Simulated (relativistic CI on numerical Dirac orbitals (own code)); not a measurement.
## Radial parameters of Md XX

Method of calculation: Dirac-Coulomb-Breit CI, orbitals from a KLI potential per configuration, model QED (radiative potential, 1s self-energy scaled to tabulated hydrogen-like ionisation energies), unscaled Slater integrals (own radial code, finite nucleus).

Slater integrals F^k, G^k are unscaled and averaged over j, outside the closed core [Xe] 4f14; ζ comes from projecting the Hamiltonian with its Breit term on Σ l·s of the shell.

- 5d10.5f2.6s2: F^2(5f,5f) = 130770, F^4(5f,5f) = 88632, F^6(5f,5f) = 66471, ζ(5f) = 7680.6 cm⁻¹; <r>(5f) = 0.7867, <r^2>(5f) = 0.7038 (bohr units).
- 5d10.5f3.6s: F^2(5f,5f) = 130310, F^4(5f,5f) = 88305, F^6(5f,5f) = 66216, ζ(5f) = 7548.6, G^3(5f,6s) = 52658 cm⁻¹; <r>(5f) = 0.7899, <r^2>(5f) = 0.7095, <r>(6s) = 1.022, <r^2>(6s) = 1.157 (bohr units).
- 5d10.5f.6s2.6p: ζ(5f) = 7949.9, F^2(5f,6p) = 87002, G^2(5f,6p) = 39780, G^4(5f,6p) = 33373, ζ(6p) = 190910 cm⁻¹; <r>(5f) = 0.7814, <r^2>(5f) = 0.6944, <r>(6p) = 1.131, <r^2>(6p) = 1.422 (bohr units).

In this model ζ of a weakly bound d, f or g electron outside closed shells comes out too small, for d by up to a factor of two or three and at times with the wrong sign; that of an outer p electron is too small as well.

Averages of the first 10 configurations, taken without configuration mixing, which lowers the lowest level and can move excited configurations by several eV; other configurations of the list can lie among them:

```csv
Configuration,Parity,States,Average energy above the lowest level (eV)
5d10.5f2.6s2,even,91,5.4
5d10.5f3.6s,odd,728,28.2
5d10.5f.6s2.6p,even,84,37.3
5d10.5f2.6s.6p,odd,1092,60.0
5d10.5f.6s.6p2,odd,420,94.0
5d10.5f2.6s.6d,even,1820,126.3
5d10.5f.6s2.5g,odd,252,147.0
5d9.5f3.6s2,odd,3640,164.5
5d10.6s2.6p.6d,odd,60,140.2
5d10.5f.6s2.6d,odd,140,105.6
```

Run time: the run behind this needed 3.2 s of wall time on one thread of Arm Neoverse N1. The host was shared with other jobs.
